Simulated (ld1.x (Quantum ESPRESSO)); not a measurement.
## U ultrasoft: all-electron and pseudo phase curves

uranium, ultrasoft, made with ld1.x (Quantum ESPRESSO) 7.5 (PBEsol, scalar-relativistic). Core [Xe] 4f14 5d10, reference 5f3 6s2 6p6 6d1 7s2 7p0. Waves: 6s (bound): rcut 1.85, rcutus 1.95 bohr; 7s (bound): rcut 1.85, rcutus 1.95 bohr; 6p (bound): rcut 2.35, rcutus 2.80 bohr; 7p (bound, empty): rcut 2.35, rcutus 2.80 bohr; 6d (bound): rcut 2.80, rcutus 3.25 bohr; 6d channel at 0.2 Ry: rcut 2.80, rcutus 3.25 bohr; 5f (bound): rcut 1.25, rcutus 1.40 bohr; 5f channel at 4.35 Ry: rcut 1.25, rcutus 1.40 bohr. Local part: all-electron potential smoothed inside 1.80 bohr (lloc = -2). Core correction: a·sin(br)/r model core inside 0.70 bohr. Augmentation charge: built from norm-conserving waves at rcut, not smoothed further.

The phase is arctan(r·u′/u) with u = r·R(r), unwrapped; energies in Ry, scanned from -6 to 5 Ry. A pole is an energy at which the radial function vanishes at the test radius. The pseudo phase is shifted by a multiple of π to meet the all-electron one at the reference energy, and phase errors are pseudo minus all-electron; the curves can meet again beyond the range given. Levels narrower than the energy grid can be missing from the lists of poles.

Q: For each channel, where are the poles, and over which energies does the pseudopotential scatter like the atom?

A:

```json
{"channel": "s", "radius (bohr)": "3.57", "reference energy (Ry)": "-0.31", "poles, all-electron": "-3.51, 1.09", "poles, pseudo": "-3.60, -2.48, 1.76", "unbroken range about the reference energy with phases within 0.05 rad": "not even at the reference energy", "phase error 1 Ry above the reference energy (rad)": "+0.130"}
{"channel": "p", "radius (bohr)": "3.57", "reference energy (Ry)": "-0.08", "poles, all-electron": "-1.64, 2.36", "poles, pseudo": "-1.72, -1.06, 4.19", "unbroken range about the reference energy with phases within 0.05 rad": "not even at the reference energy", "phase error 1 Ry above the reference energy (rad)": "+1.025"}
{"channel": "d", "radius (bohr)": "3.57", "reference energy (Ry)": "-0.17", "poles, all-electron": "0.35, 4.36", "poles, pseudo": "0.28, 3.77", "unbroken range about the reference energy with phases within 0.05 rad": "not even at the reference energy", "phase error 1 Ry above the reference energy (rad)": "-0.021"}
{"channel": "f", "radius (bohr)": "3.57", "reference energy (Ry)": "-0.25", "poles, all-electron": "-0.20, 2.68", "poles, pseudo": "-0.29, 2.06, 2.85", "unbroken range about the reference energy with phases within 0.05 rad": "not even at the reference energy", "phase error 1 Ry above the reference energy (rad)": "-0.049"}
```

An occupied level of the Bessel-basis test differs from the generator's by 0.59 Ry, so cutoffs and ghosts were not judged. The potential misses its own reference levels by up to 1.2 eV, so it is not fit for use.

Phases in the p channel:

| E (Ry) | all-electron | pseudo |
| --- | --- | --- |
| -6.00 | 1.450 | 4.592 |
| -5.48 | 1.444 | 4.585 |
| -4.96 | 1.437 | 4.578 |
| -4.44 | 1.428 | 4.569 |
| -3.92 | 1.416 | 4.558 |
| -3.40 | 1.401 | 4.543 |
| -2.88 | 1.379 | 4.520 |
| -2.36 | 1.339 | 4.476 |
| -1.84 | 0.976 | 2.768 |
| -1.32 | -1.751 | 1.373 |
| -0.80 | -1.851 | -1.812 |
| -0.28 | -2.004 | -1.919 |
| 0.24 | -2.538 | -2.128 |
| 0.76 | -4.059 | -2.824 |
| 1.28 | -4.500 | -4.025 |
| 1.80 | -4.636 | -4.412 |
| 2.32 | -4.708 | -4.551 |
| 2.84 | -4.762 | -4.621 |
| 3.36 | -4.817 | -4.665 |
| 3.88 | -4.893 | -4.697 |
| 4.40 | -5.059 | -4.722 |
| 4.92 | -5.868 | -4.745 |

Timing: the run behind this needed 3.1 s (wall time) on one thread (processor not recorded).
